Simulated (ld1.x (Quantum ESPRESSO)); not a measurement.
An all-electron radial function and its pseudo partner (astatine)

Columns: radius, all-electron u(r) and pseudo u(r) of the 6p shell (level -7.01 eV) of astatine in the configuration [Xe] 4f14 5d10 6s1.75 6p5.25; LDA (PZ), scalar-relativistic, TM semilocal scheme, ld1.x (Quantum ESPRESSO) 7.5.

```tsv
r (bohr)	all-electron	pseudo
0.093	-0.1106	0.0032
0.185	-0.0131	0.0125
0.278	0.2083	0.0275
0.370	0.1541	0.0471
0.463	-0.0405	0.0706
0.555	-0.2189	0.0964
0.648	-0.3198	0.1242
0.740	-0.3349	0.1528
0.833	-0.2829	0.1827
0.925	-0.1885	0.2137
1.018	-0.0707	0.2475
1.110	0.0528	0.2846
1.203	0.1740	0.3270
1.295	0.2843	0.3745
1.388	0.3825	0.4277
1.480	0.4654	0.4835
1.573	0.5345	0.5395
1.665	0.5892	0.5899
1.758	0.6317	0.6317
1.850	0.6625	0.6625
1.943	0.6837	0.6837
2.035	0.6962	0.6962
2.128	0.7015	0.7015
2.220	0.7006	0.7006
2.313	0.6946	0.6946
2.405	0.6845	0.6845
```

How many radial nodes do the two functions have?

The all-electron 6p function has n − l − 1 = 4 (the table is too coarse to show those close to the nucleus); the pseudo-wave has 0, since the states of the same l below it are removed with the core.

At about which radius was the pseudo-wave matched?

1.85 bohr, where the columns begin to agree (steps of 0.09 bohr).

Where does each function peak?

Outermost all-electron maximum near 2.13 bohr, pseudo maximum near 2.13 bohr (to the table’s step).

Is the pseudo-wave norm-conserving?

Yes: the TM semilocal scheme keeps the norm inside the radius equal to the all-electron one, which fixes the energy derivative of the logarithmic derivative at the level.

The run behind this took 2.8 s of wall time on one thread (processor not recorded).
